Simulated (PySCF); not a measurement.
C3H12AlN, triplet, geometry from GFN2-xTB (such geometries of metal compounds can be far from the true shape) (a higher spin typed on purpose: for a closed-shell molecule this is an excited state). Base run: CCSD(T)/STO-3G (PySCF).

Here is a job for PySCF.
```python
from pyscf import gto, scf, cc

mol = gto.M(
    atom='''
Al    0.81356626    1.36163868    0.78662404
H     2.21764177    0.67308029    0.37485736
H    -0.51716751    1.22694123    1.99883333
H     0.90272358    0.52152248    2.27199629
C     0.30701776   -0.29210610   -1.58312928
N    -0.22216297   -0.29253438   -0.23009154
C    -1.66044059   -0.09487296   -0.26399794
C     0.10593015   -1.54259734    0.42991302
H    -0.11512304   -1.10272099   -2.18760537
H     1.38955887   -0.39847419   -1.53894685
H     0.07977545    0.66413217   -2.05575179
H    -2.04864497   -0.09838585    0.75317308
H    -2.16599994   -0.87447886   -0.84565974
H    -1.87575582    0.87779813   -0.70786795
H    -0.27655174   -2.40925879   -0.12169005
H     1.18913326   -1.61606145    0.51350198
H    -0.31585418   -1.54019797    1.43297298
''',
    basis='sto-3g',
    spin=2,
    verbose=5,
)

mf = scf.UHF(mol)
mf.kernel()

mycc = cc.CCSD(mf)
mycc.kernel()
et = mycc.ccsd_t()
print('E(CCSD(T)) = %.10f' % (mycc.e_tot + et))
```

The base run was repeated with changes; each row names its change, and settings that it needs were set with it.

| change | ΔE vs base (mEh) | MP2 correlation (Eh) | CC correlation without the perturbative part (Eh) | basis functions | core-seconds (rough) |
|---|---|---|---|---|---|
| base | 0.000 | -0.24305 | -0.32389 | 41 | 7 |
| cc.iterative_damping = 0.8 | 0.000 | -0.24305 | -0.32389 | 41 | 7 |
| cc.diis_space = 10 | 0.000 | -0.24305 | -0.32389 | 41 | 9 |
| cc.diis_space = 3 | 0.000 | -0.24305 | -0.32389 | 41 | 8 |
| cc.level_shift = 0.2 | 0.000 | -0.24305 | -0.32389 | 41 | 8 |
| frozen = 10 | 35.283 | -0.21347 | -0.28918 | 41 | 3 |
| cc.direct = True | 0.000 | -0.24305 | -0.32389 | 41 | 20 |
| cc.conv_tol = 1e-5 | 0.000 | -0.24305 | -0.32389 | 41 | 9 |
| cc.conv_tol = 1e-9 | 0.000 | -0.24305 | -0.32389 | 41 | 8 |
| cart = on | 0.000 | -0.24305 | -0.32389 | 41 | 10 |

Open shells are given as the SCF converged; they aren't shown to be the lowest states, and a large step between rows can be another state.
